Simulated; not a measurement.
Loss of H2O: C2H8MoO5 → C2H6MoO4 + H2O

Species: C2H8MoO5 `C[O][Mo](=[O])([OH])([OH])[O]C`, singlet; C2H6MoO4 `C[O][Mo](=[O])(=[O])[O]C`, singlet; H2O (water) `O`, singlet. 

Shapes, held fixed at every level: PBE0-D4/def2-TZVP. Flexible molecules stand in one conformer, not always the lowest. Programs: an electronic-structure code. The zero-point and thermal change to 298 K, harmonic and unscaled (PBE0-D4/def2-TZVP), is -3.4 kJ/mol.

| level | kind | ΔH(298 K) (kJ/mol) | less CCSD(T)/def2-TZVPP |
| --- | --- | --- | --- |
| HF/def2-SVP | Hartree–Fock | -15.9 | -10.2 |
| SPW92/def2-TZVPP | LDA | +63.4 | +69.1 |
| PBE-D4/def2-TZVPP | GGA | +14.6 | +20.3 |
| wB97X-V/def2-TZVPP | range-separated hybrid | +10.1 | +15.8 |
| MP2/def2-TZVPP | perturbation theory | -32.8 | -27.1 |
| CCSD/def2-SVP | coupled cluster or CI | -7.6 | -1.9 |
| CCSD/def2-TZVPP | coupled cluster or CI | -6.9 | -1.2 |
| CCSD(T)/def2-TZVPP | coupled cluster or CI | -5.7 | 0.0 |

The highest level, CCSD(T)/def2-TZVPP, gives ΔH(298 K) = -5.7 kJ/mol; the levels span -32.8 to +63.4. They disagree on the sign: 3 of 8 are positive. The column of differences is taken from that level and isn't an error. No measured value is set beside it here. For atoms past krypton def2 sets carry core potentials with scalar relativity. Correlated rows may include outer-core shells of Mo, which these sets cover unevenly.

Time and hardware: 18 timed runs behind this (inputs of 3 to 16 atoms) took 0.15 s to 5.4 min of wall time each (median 6.8 s), on 2 to 3 threads of AMD EPYC 7R13 (where recorded), plus one NVIDIA H100 GPU for 12 of the runs. Some hosts and some GPUs were shared, so the times are rough. The program was a development build.
